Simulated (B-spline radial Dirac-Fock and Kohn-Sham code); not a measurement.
## Internal conversion coefficients of U at 103 keV

Z = 92 (uranium), transition energy 103 keV. Model: a Dirac-Hartree-Slater potential of the neutral atom with a Latter tail (no hole, which puts coefficients of high multipoles low close above an edge), finite nucleus with surface currents. Program: a B-spline atomic structure program. The K shell is not open to conversion at this energy. Subshells that would emit electrons below 1 keV are left out.

The run's input, task.json:

```json
{"items": [{
  "Z": 92,
  "q": 0,
  "cfg": [[1, 0, 2], [2, 0, 2], [2, 1, 6], [3, 0, 2], [3, 1, 6], [3, 2, 10], [4, 0, 2], [4, 1, 6], [4, 2, 10], [4, 3, 14], [5, 0, 2], [5, 1, 6], [5, 2, 10], [5, 3, 3], [6, 0, 2], [6, 1, 6], [6, 2, 1], [7, 0, 2]],
  "A": 238,
  "rrms": 5.8571,
  "do": "conversion",
  "gamma": [103.0],
  "edges": {"L1": 21757.0, "L2": 20948.0, "L3": 17166.0, "M1": 5548.0, "M2": 5182.0, "M3": 4303.0, "M4": 3728.0, "M5": 3552.0, "N1": 1439.0, "N2": 1271.0, "N3": 1043.0, "N4": 778.3, "N5": 736.2, "N6": 388.2, "N7": 377.4, "O1": 321.0, "O2": 257.0, "O3": 192.0, "O4": 102.8, "O5": 94.2}
}]}
```

Command: `python xray2_run.py task.json out`

```csv
subshell,electron energy (keV),E1,E3,M1,M2,M5
L1,81.24,0.0423,6.00,2.87,34.8,14800
L2,82.05,0.0246,131,0.356,4.03,3120
L3,85.83,0.0213,73.9,0.0168,9.01,127000
M1,97.45,0.00984,2.09,0.688,9.32,7060
M2,97.82,0.00569,39.1,0.0952,1.19,1380
M3,98.70,0.00524,22.1,0.00453,2.64,54200
M4,99.27,0.000415,1.00,0.000314,0.0467,1520
M5,99.45,0.000455,1.42,0.000175,0.00261,9540
total,,0.117,300,4.31,65.9,248000
```

Question: For a pure M2 transition, what fraction of decays emits a photon?

Answer: 1/(1 + α) = 0.0149 with the total α = 65.9; the total includes the outer subshells that are not listed.

Values without a named source are computed, but for edge energies of neutral atoms, which are taken from tables.
